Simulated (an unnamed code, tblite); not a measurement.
Species of one formula, C12H24Br3O3V (triplet), each relaxed with PBE-D4/def2-SVP in the unnamed code.

The xTB rows come from tblite. Correlated methods freeze 47 core orbitals; core or outer-core shells of Br, V are correlated, in sets that lack core-valence functions. Single mean-field runs in def2-SVP, def2-TZVP are fitted with def2-universal-jkfit.

Other spin states weren't relaxed.

A: fac-VBr3(THF)3 (C12H24Br3O3V)

```xyz
43

Br    1.612   -1.044    2.955
Br    1.693    2.479    1.845
Br   -1.472    0.993    3.041
C     0.218    1.879   -1.361
C    -0.493    3.043   -2.039
C    -0.985    3.841   -0.825
C    -1.447    2.738    0.118
C    -2.183   -0.803    0.025
C    -3.088   -2.023    0.134
C    -2.775   -2.502    1.556
C    -1.267   -2.309    1.634
C     1.527   -1.674   -0.559
C     2.847   -2.009   -1.241
C     3.839   -1.218   -0.380
C     3.086    0.083   -0.142
O    -0.568    1.598   -0.166
O    -0.986   -1.148    0.782
O     1.669   -0.295   -0.108
V     0.351    0.463    1.500
H     0.269    0.951   -1.963
H     1.242    2.164   -1.039
H     0.185    3.614   -2.702
H    -1.350    2.684   -2.649
H    -0.141    4.396   -0.364
H    -1.793    4.560   -1.060
H    -1.351    2.981    1.192
H    -2.490    2.414   -0.088
H    -1.875   -0.545   -1.007
H    -2.646    0.088    0.502
H    -4.154   -1.765   -0.023
H    -2.807   -2.795   -0.614
H    -3.273   -1.848    2.301
H    -3.075   -3.550    1.752
H    -0.881   -2.088    2.645
H    -0.707   -3.174    1.215
H     0.638   -1.731   -1.217
H     1.362   -2.311    0.337
H     3.042   -3.099   -1.255
H     2.857   -1.645   -2.290
H     4.005   -1.734    0.588
H     4.821   -1.054   -0.865
H     3.324    0.588    0.812
H     3.219    0.807   -0.976
```

B: mer-VBr3(THF)3 (C12H24Br3O3V)

| atom | x (Å) | y (Å) | z (Å) |
| --- | --- | --- | --- |
| Br1 | -2.312 | 0.744 | -0.672 |
| Br2 | 2.406 | -0.739 | -0.058 |
| Br3 | 0.408 | 0.017 | -3.095 |
| C4 | 0.558 | 0.819 | 2.349 |
| C5 | -0.198 | 0.690 | 3.667 |
| C6 | -0.749 | -0.741 | 3.582 |
| C7 | -1.149 | -0.841 | 2.114 |
| C8 | 0.326 | -3.169 | -0.747 |
| C9 | -0.529 | -4.361 | -1.151 |
| C10 | -1.438 | -3.734 | -2.214 |
| C11 | -1.757 | -2.371 | -1.612 |
| C12 | -0.128 | 3.178 | -0.773 |
| C13 | 0.801 | 4.374 | -0.925 |
| C14 | 1.957 | 3.758 | -1.721 |
| C15 | 2.110 | 2.387 | -1.074 |
| O16 | -0.188 | -0.007 | 1.416 |
| O17 | -0.585 | -2.028 | -0.793 |
| O18 | 0.766 | 2.037 | -0.593 |
| V19 | 0.089 | 0.004 | -0.683 |
| H20 | 0.597 | 1.846 | 1.936 |
| H21 | 1.595 | 0.418 | 2.394 |
| H22 | 0.457 | 0.859 | 4.544 |
| H23 | -1.031 | 1.422 | 3.714 |
| H24 | 0.048 | -1.477 | 3.821 |
| H25 | -1.602 | -0.926 | 4.264 |
| H26 | -1.087 | -1.859 | 1.685 |
| H27 | -2.161 | -0.431 | 1.905 |
| H28 | 0.755 | -3.215 | 0.272 |
| H29 | 1.156 | -2.986 | -1.461 |
| H30 | 0.084 | -5.202 | -1.530 |
| H31 | -1.126 | -4.732 | -0.290 |
| H32 | -0.882 | -3.607 | -3.166 |
| H33 | -2.353 | -4.322 | -2.424 |
| H34 | -1.895 | -1.569 | -2.360 |
| H35 | -2.637 | -2.386 | -0.937 |
| H36 | -0.809 | 3.212 | 0.098 |
| H37 | -0.742 | 3.005 | -1.682 |
| H38 | 0.306 | 5.220 | -1.441 |
| H39 | 1.150 | 4.733 | 0.066 |
| H40 | 1.670 | 3.644 | -2.787 |
| H41 | 2.894 | 4.347 | -1.677 |
| H42 | 2.440 | 1.594 | -1.769 |
| H43 | 2.783 | 2.393 | -0.192 |

Estimate their order by electronic energy at PBE0-D4/def2-TZVP, counted from the lowest.

B (0.0) < A (6.8), in kcal/mol.

Do the other levels pick the same lowest one?

Not GFN1-xTB. Energies above each level's lowest (kcal/mol):

| level | A | B |
| --- | --- | --- |
| GFN1-xTB | 0.0 | 4.0 |
| GFN2-xTB | 1.8 | 0.0 |
| HF/STO-3G | 12.7 | 0.0 |
| HF/def2-SVP | 9.4 | 0.0 |
| PBE-D4/def2-SVP | 5.3 | 0.0 |
| PBE-D4/def2-TZVP | 6.0 | 0.0 |
| BLYP-D4/def2-TZVP | 5.6 | 0.0 |
| r2SCAN-D4/def2-TZVP | 6.6 | 0.0 |
| PBE0-D4/def2-SVP | 6.2 | 0.0 |
| PBE0-D4/def2-TZVP | 6.8 | 0.0 |
| MP2/def2-SVP | 5.7 | 0.0 |
Point groups (tolerance 0.1 Å): A not assigned, B C2. A and B have the same bonds, so they are conformers or stereoisomers.

Run times (inputs of 43 atoms): wall time, on 4 threads of AMD EPYC 7R13, plus one NVIDIA H100 GPU. PBE-D4/def2-SVP single point in the unnamed code (2 runs), 4.7 to 5.5 s each on one NVIDIA H100 GPU, with 4 threads; PBE0-D4/def2-SVP single point in the unnamed code (2 runs), 7 to 8 s each on one NVIDIA H100 GPU, with 4 threads; PBE-D4/def2-TZVP single point in the unnamed code (2 runs), 7.5 to 9 s each on one NVIDIA H100 GPU, with 4 threads; r2SCAN-D4/def2-TZVP single point in the unnamed code (2 runs), 9.5 to 11 s each on one NVIDIA H100 GPU, with 4 threads; PBE0-D4/def2-TZVP single point in the unnamed code (2 runs), 14 to 16 s each on one NVIDIA H100 GPU, with 4 threads. The times give a sense of scale, and aren't a controlled comparison. The hosts and some GPUs were shared with other jobs. The unnamed code was a development build.
